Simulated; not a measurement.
Reaction (substitution at a C–O bond): `FC(F)OC(F)F` + ethanol → `CCOC(F)F` + `OC(F)F`

Computed with an electronic-structure code on PBE0-D4/def2-TZVP structures; ΔE is electronic, products minus reactants. CCSD(T)/CBS is the MP2 limit (def2-TZVPP, def2-QZVPP) plus CCSD(T) − MP2 in def2-TZVPP, frozen cores. DFT in def2-TZVPP. Each species was taken in one conformer, which may not be the lowest.

```
       level  ΔE (eV)
     PBE0-D4    -0.42
  r2SCAN0-D4    -0.44
      r2SCAN    -0.43
HF/CBS(def2)    -0.44
```

Q: What does CCSD(T)/CBS give? (Best estimate.)

A: The calculation gave: -0.43 eV. The listed levels differ from it by 0.01, -0.01, 0.00, -0.01 eV.

Largest T1 diagnostic among the species: 0.012.

At CCSD(T), def2-SVP lies −0.04 eV from the extrapolated value and def2-TZVPP +0.01 eV. Leaving LDA and LC-ωPBE aside and taking each functional with its dispersion term where it has one, the values, not all of them listed here, spread over 0.04 eV, from CAM-B3LYP-D4 to revPBE-D4.

CCSD(T)/CBS has its own doubt, a few kJ/mol and more with outer-core shells, so smaller differences from it don't rank the levels.

Wall times of runs on species here (6 to 12 atoms): revPBE-D4/def2-TZVPP single point (4 runs), 1.2 to 2.3 s each; CCSD(T)/def2-TZVPP single point (4 runs), 18 s to 6.8 min each. They ran on 2 to 4 threads of Arm Neoverse V1 (where recorded). Some hosts were shared, so the times are rough. The program was a development build.
